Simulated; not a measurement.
The gradient vanishes at this geometry of AlCl2.

```xyz
3

Al     0.4900    -0.0230     0.5182
Cl     1.0508     0.3243    -1.4703
Cl    -1.5407    -0.3014     0.9520
```
Charge 0, spin multiplicity 2.

Problem. Minimum or saddle, according to r2SCAN0/def2-TZVP, unrestricted as run?

Solution. Minimum. Modes (cm⁻¹): 150, 468, 583. At this point <S²> = 0.75.
